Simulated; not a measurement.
Q: These are the eigenvalues of the occupied orbitals of an atom or ion with whole-number occupations (eV). Method: Dirac Kohn-Sham, BLYP, spin-unpolarised, spherical densities, finite nucleus; Fermi nuclear charge, rms radius of each element as measured or else 0.836 A^(1/3) + 0.57 fm; computed with a radial shooting solver on a logarithmic mesh with Libxc functionals.

orbital  eigenvalue
1s1/2     -131754.3
2s1/2     -25151.98
2p1/2     -24333.32
2p3/2     -19336.18
3s1/2     -6489.281
3p1/2     -6108.116
3p3/2     -4940.833
3d3/2     -4335.646
3d5/2     -4106.256
4s1/2     -1736.353
4p1/2     -1560.237
4p3/2     -1247.787
4d3/2     -967.6113
4d5/2     -911.2537
4f5/2     -542.2214
4f7/2     -526.8862
5s1/2     -428.7299
5p1/2     -357.2644
5p3/2     -278.4032
5d3/2     -173.2063
5d5/2     -161.3937
6s1/2      -96.4035
6p1/2      -74.4886
6p3/2      -60.6130
5f5/2      -47.5888
5f7/2      -45.9132

Which element is it, and in what charge state? The configuration may be excited. Open shells, if any, fill j = l - 1/2 first.

A: Z = 97, berkelium, charge +4: Bk4+ in [Rn] 5f7. The list shows which subshells hold electrons but not how many an open one holds; the 1s level, -4841.9 hartree, gives Z - s = 98.4 by -(Z - s)^2/2, which with screening and relativity narrows Z to a few neighbours, and the depths of the outer levels then fix element, charge and occupations together.

Timing: the run behind this took 0.21 s (wall time) on one thread (processor not recorded).
